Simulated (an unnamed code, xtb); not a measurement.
## Two structures of C2HFIn

Structure a: `F/[C]=[CH]\[In]`, a doublet. Structure b: a doublet given by its coordinates. Both are isolated molecules in the gas phase, relaxed with PBE0-D3(BJ)/def2-SVP.

a (Å):

```xyz
5

C    -1.2164   -1.2912    0.2071
C    -1.0835   -0.3935    1.1601
F    -2.3100   -1.9794   -0.0982
In   -2.9851   -0.0572    2.3541
H    -0.1194    0.1037    1.3061
```

b (Å):

```csv
atom,x (Å),y (Å),z (Å)
C,-1.7805,-1.2328,0.4007
C,-1.2610,-0.4169,1.2628
F,-1.4288,-2.0699,-0.5445
In,-3.2979,0.2311,2.1151
H,-0.2097,-0.1706,1.4618
```

Close contacts (Å): C1–C2 1.30, C1–F3 1.31, C1–In4 2.72, C2–In4 2.30, C2–H5 1.10.

Which of the two would you expect CCSD(T)/def2-SVP electronic energies to favour?

Structure a; the calculation gives E(b) − E(a) = +22.1 kJ/mol.

How the difference moves with the method:

| level | geometry | E(b) − E(a) (kJ/mol) | departure from the last row (kJ/mol) | job, with rough time for the two |
| --- | --- | --- | --- | --- |
| PBE0-D3(BJ)/def2-SVP | PBE0-D3(BJ)/def2-SVP | +18.1 | −4.1 | optimisation, 3 min |
| HF/def2-SVP | PBE0-D3(BJ)/def2-SVP | +33.1 | +11.0 | part of the CCSD(T) run |
| MP2/def2-SVP | PBE0-D3(BJ)/def2-SVP | +10.6 | −11.5 | part of the CCSD(T) run |
| CCSD(T)/def2-SVP | PBE0-D3(BJ)/def2-SVP | +22.1 |  | single point, 35 s |

The levels shown agree on the order. The largest departure from CCSD(T)/def2-SVP is that of MP2/def2-SVP, 11.5 kJ/mol. Levels run at GFN2-xTB geometries aren't shown. MP2 in a larger basis moves the difference by −2.4 kJ/mol, a step that isn't added because spin contamination makes open-shell MP2 unreliable in this search.

With harmonic frequencies from PBE0-D3(BJ)/def2-SVP (ideal gas, rigid rotor, one conformer each, 298.15 K, 1 atm): on the last row, ΔE + ΔZPE = +19.7 kJ/mol. A mode under 50 cm⁻¹ makes harmonic enthalpies and free energies unreliable, so none is given.

Open shells are spin-unrestricted, with notable spin contamination under HF/def2-SVP, MP2/def2-SVP, CCSD(T)/def2-SVP. The correlated steps freeze 7 core orbitals; the filled d shell of In is correlated, in a basis made for valence electrons. Atoms past krypton carry core potentials in the def2 sets and no spin–orbit term is included. Programs: unnamed code; the last row on 1 thread of Arm Neoverse V1 on a shared host.

Hardware: one thread of Arm Neoverse V1. The machines were shared with other jobs. The unnamed code was a development build.
